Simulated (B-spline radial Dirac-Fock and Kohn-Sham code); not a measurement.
The computed values come from an atomic code on a B-spline grid: ΔSCF Dirac-Fock with Breit, self-energy and vacuum polarisation, finite nucleus, configuration average. Electron correlation is not included.

**Question.** An atom or ion in its tabulated ground configuration has these computed binding energies (the last is its least bound level). Which is it?

```
level  binding energy (eV)
   1s              13082.0
   2s               2085.0
2p3/2               1861.2
   3s                593.6
3p1/2                526.6
3p3/2                519.2
   3d                423.6
```

**Answer.** Se¹³⁺: Z = 34 with 21 electrons, [Ar] 3d3. The hydrogen-like estimate √(E/Ry) = 31.0 for the K level lies 3.0 below Z; the outermost level, at 423.6 eV, fixes the charge.

**Question.** An atom or ion in its tabulated ground configuration has these computed binding energies (the last is its least bound level). Which is it?

| level | binding energy (eV) |
| --- | --- |
| 2p3/2 | 11951.5 |
| 3s | 4326.6 |
| 3p3/2 | 3754.9 |
| 3d5/2 | 3271.7 |
| 4s | 1854.0 |
| 4p1/2 | 1740.5 |
| 4d | 1462.8 |

**Answer.** Re³⁴⁺: Z = 75 with 41 electrons, [Kr] 4d5.

**Question.** An atom or ion in its tabulated ground configuration has these computed binding energies (the last is its least bound level). Which is it?

| level | binding energy (eV) |
| --- | --- |
| 1s | 155710.6 |
| 2p1/2 | 31846.3 |
| 3p1/2 | 10175.7 |
| 3d3/2 | 7866.5 |
| 3d5/2 | 7561.9 |
| 4p1/2 | 4414.9 |
| 4f | 3108.2 |

**Answer.** Lr⁵⁴⁺: Z = 103 with 49 electrons, [Kr] 4d10 4f3. The hydrogen-like estimate √(E/Ry) = 107.0 for the K level lies 4.0 above Z (screening lowers it, relativity raises it); the outermost level, at 3108.2 eV, fixes the charge.

**Question.** Identify the element and charge state from the binding energies below (tabulated ground configuration; the least bound level is included).

```csv
level,binding energy (eV)
1s,185800.3
3p1/2,13384.2
3p3/2,10983.4
4s,6380.6
4p1/2,6147.0
4p3/2,5347.6
4d,4927.3
```

**Answer.** Ds⁶⁷⁺: Z = 110 with 43 electrons, [Kr] 4d7. The hydrogen-like estimate √(E/Ry) = 116.9 for the K level lies 6.9 above Z (screening lowers it, relativity raises it); the outermost level, at 4927.3 eV, fixes the charge.
